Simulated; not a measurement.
Reaction (ligand exchange at a B–C bond): `C=C(C)BC` + H₂S → `CBS` + `C=CC`

Computed with an electronic-structure code on PBE0-D4/def2-TZVP structures; ΔE is electronic, products minus reactants. CBS: MP2 limit from def2 TZ/QZ plus the TZ coupled-cluster correction, frozen cores. This one scheme is used for every species. Functionals use def2-TZVPP. Each species was taken in one conformer, which may not be the lowest.

```json
{"level": "PBE-D4", "ΔE (kcal/mol)": "-19.0"}
{"level": "MP2/CBS(def2)", "ΔE (kcal/mol)": "-17.9"}
```

Problem. What does CCSD(T)/CBS give? (Estimate.)

Solution. The calculation gave: -17.7 kcal/mol. The listed levels differ from it by -1.3, -0.2 kcal/mol.

Largest T1 diagnostic among the species: 0.013.

The D4 term adds +1.2 kcal/mol with B3LYP and +0.7 kcal/mol with PBE0; it sums over pairs of atoms, weighted by their polarisabilities, and B3LYP, whose exchange is more repulsive, gets the larger term.

B3LYP here is the variant with VWN-RPA as its local correlation; programs differ in this.

CCSD(T)/CBS has its own doubt, a few kJ/mol and more with outer-core shells, so smaller differences from it don't rank the levels.

Wall-clock times of runs on species here (3 to 14 atoms): PBE-D4/def2-TZVPP single point (4 runs), 0.2 to 2.5 s each on 2 to 4 threads; PBE0-D4/def2-TZVP vibrational analysis (3 runs), 2.9 to 62 s each on 2 threads. The processor was Arm Neoverse V2 (where recorded). Some hosts were shared, and the program was a development build.
